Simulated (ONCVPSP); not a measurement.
## Logarithmic derivatives: Ca (Z = 20), ONCV

```json
{
 "Element": "calcium (Ca)",
 "Generator": "ONCVPSP 4.0.1",
 "Type": "optimised norm-conserving Vanderbilt (ONCV)",
 "Functional": "PBE",
 "Relativity": "scalar-relativistic",
 "Frozen core": "[Ar]",
 "Valence charge": "2",
 "Reference configuration": "4s2",
 "Partial waves": "4s: rc 3.15 bohr, ncon 3, nbas 8, qcut 2.3 1/bohr, 2 projectors, debl 2.9 Ha; p scattering state at 0.44 Ha: rc 2.60 bohr, ncon 4, nbas 7, qcut 2.9 1/bohr, 3 projectors, debl 1.6 Ha; d scattering state at 0.19 Ha: rc 2.85 bohr, ncon 3, nbas 7, qcut 3.5 1/bohr, 2 projectors, debl 0.6 Ha; f scattering state at 0.45 Ha: rc 2.80 bohr, ncon 4, nbas 9, qcut 4.4 1/bohr, 2 projectors, debl 2.9 Ha",
 "Local potential": "polynomial inside 1.75 bohr (lpopt 5, dvloc0 0 Ha)",
 "Core correction": "Teter function, fcfact 4.25, rcfact 1.3"
}
```

In the d channel the program set the typed energies aside and used -0.072, 0.528 Ha.

The phase is arctan(r·R′/R) of the radial function R(r), unwrapped; energies in Ha, scanned from -2 to 5 Ha. A pole is an energy at which the radial function vanishes at the test radius. The pseudo phase is shifted by a multiple of π to meet the all-electron one at the reference energy, and phase errors are pseudo minus all-electron; the curves can meet again beyond the range given. Levels narrower than the energy grid can be missing from the lists of poles. n/a: not evaluated, since a narrow level or a reset projector energy made the automatic matching unsafe.

Question: For each channel, where are the poles, and over which energies does the pseudopotential scatter like the atom?

Answer:

```json
{"channel": "s", "radius (bohr)": "3.20", "reference energy (Ha)": "-0.14", "poles, all-electron": "0.66, 3.51", "poles, pseudo": "0.57, 1.77, 3.45", "unbroken range about the reference energy with phases within 0.05 rad": "n/a", "phase error 1 Ha above the reference energy (rad)": "n/a"}
{"channel": "p", "radius (bohr)": "2.65", "reference energy (Ha)": "0.44", "poles, all-electron": "-0.96, 1.91", "poles, pseudo": "-0.50, 1.91", "unbroken range about the reference energy with phases within 0.05 rad": "above -0.2", "phase error 1 Ha above the reference energy (rad)": "+0.000"}
{"channel": "d", "radius (bohr)": "2.89", "reference energy (Ha)": "-0.07", "poles, all-electron": "0.10, 2.00", "poles, pseudo": "0.10, 2.04", "unbroken range about the reference energy with phases within 0.05 rad": "below 2.6", "phase error 1 Ha above the reference energy (rad)": "-0.004"}
{"channel": "f", "radius (bohr)": "2.84", "reference energy (Ha)": "0.45", "poles, all-electron": "1.84, 4.67", "poles, pseudo": "1.84, 4.72", "unbroken range about the reference energy with phases within 0.05 rad": "the whole range", "phase error 1 Ha above the reference energy (rad)": "+0.001"}
```

Note: ghosts flagged at negative energy: p at -14.7 eV (a further GHOST(-) flag falls on a real empty level of the atom); GHOST(+) flagged for s at 49.1 eV, p at 206.4 eV, p at 492.5 eV. A true bound ghost makes a file unfit for plane-wave use.

Phases in the p channel:

| E (Ha) | all-electron | pseudo |
| --- | --- | --- |
| -1.98 | 1.299 | 1.325 |
| -1.80 | 1.272 | 1.308 |
| -1.62 | 1.233 | 1.288 |
| -1.44 | 1.165 | 1.262 |
| -1.26 | 0.977 | 1.228 |
| -1.08 | -0.857 | 1.179 |
| -0.90 | -1.682 | 1.096 |
| -0.72 | -1.829 | 0.872 |
| -0.54 | -1.930 | -1.309 |
| -0.36 | -2.043 | -1.925 |
| -0.18 | -2.207 | -2.156 |
| 0.00 | -2.491 | -2.466 |
| 0.18 | -3.006 | -2.998 |
| 0.36 | -3.647 | -3.647 |
| 0.54 | -4.074 | -4.074 |
| 0.72 | -4.302 | -4.301 |
| 0.90 | -4.434 | -4.433 |
| 1.08 | -4.519 | -4.518 |
| 1.26 | -4.579 | -4.579 |
| 1.44 | -4.625 | -4.625 |
| 1.62 | -4.662 | -4.662 |
| 1.80 | -4.695 | -4.695 |
| 1.98 | -4.724 | -4.724 |
| 2.16 | -4.753 | -4.753 |
| 2.34 | -4.782 | -4.782 |
| 2.52 | -4.814 | -4.814 |
| 2.70 | -4.852 | -4.852 |
| 2.88 | -4.900 | -4.900 |
| 3.06 | -4.968 | -4.968 |
| 3.24 | -5.077 | -5.077 |
| 3.42 | -5.286 | -5.286 |
| 3.60 | -5.785 | -5.785 |
| 3.78 | -6.694 | -6.693 |
| 3.96 | -7.242 | -7.240 |
| 4.14 | -7.467 | -7.465 |
| 4.32 | -7.580 | -7.578 |
| 4.50 | -7.648 | -7.645 |
| 4.68 | -7.693 | -7.690 |
| 4.86 | -7.726 | -7.723 |

Run time: the ONCVPSP run behind this needed 5.5 s (wall time) on one thread (processor not recorded).
